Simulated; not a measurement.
Values are calculated unless marked as measured or tabulated.
How relativity changes the ionisation of the dubnium ion Db3+ ([Rn] 5f14 6d2) to Db4+ ([Rn] 5f14 6d1). Spin-unpolarised spherical Kohn-Sham, PBE, point nucleus unless stated (finite: rms radius 5.9599 fm), a radial shooting solver on a logarithmic mesh with Libxc functionals. A level marked "c x" has the speed of light scaled by that factor and shares open shells by 2j + 1; other Dirac levels either fill j = l - 1/2 first or share by 2j + 1.

| level | E(Db3+) (hartree) | E(Db4+) (hartree) | IE (eV) | HOMO | <r> HOMO (bohr) |
|---|---|---|---|---|---|
| non-rel. | -35129.0007 | -35127.7445 | 34.183 | 6d | 2.005 |
| scalar-rel. | -39517.8508 | -39516.6518 | 32.626 | 6d | 2.064 |
| scalar-rel., finite nucleus | -39446.4579 | -39445.2587 | 32.633 | 6d | 2.064 |
| Dirac, 2j+1 shares | -39791.2208 | -39790.0238 | 32.572 | 6d5/2 | 2.115 |
| Dirac, low j first | -39791.2931 | -39790.0652 | 33.413 | 6d3/2 | 2.016 |
| Dirac, 2j+1 shares, finite nucleus | -39717.4195 | -39716.2222 | 32.581 | 6d5/2 | 2.115 |
| Dirac, c x 1.25 | -37675.7786 | -37674.5622 | 33.100 | 6d5/2 | 2.073 |
| Dirac, c x 3 | -35501.3213 | -35500.0722 | 33.989 | 6d5/2 | 2.016 |

NIST Atomic Spectra Database: 33 eV (theoretical). The relativistic part of the total energy of Db3+ is -4588 hartree (Dirac, 2j+1 shares, finite nucleus), 13 % of the non-relativistic value. Spin polarisation and multiplet splitting of open shells are left out at every level.

Beside tabulated values, note that relativity, absent from the non-relativistic runs, is large for the heavy elements, and spin-unpolarised runs miss the spin-polarisation part of the exchange energy of open shells, and scalar-relativistic runs lack spin-orbit coupling.

Run times: 16 timed runs behind this took 0.1 to 0.21 s of wall time each (median 0.17 s), on one thread (processor not recorded).
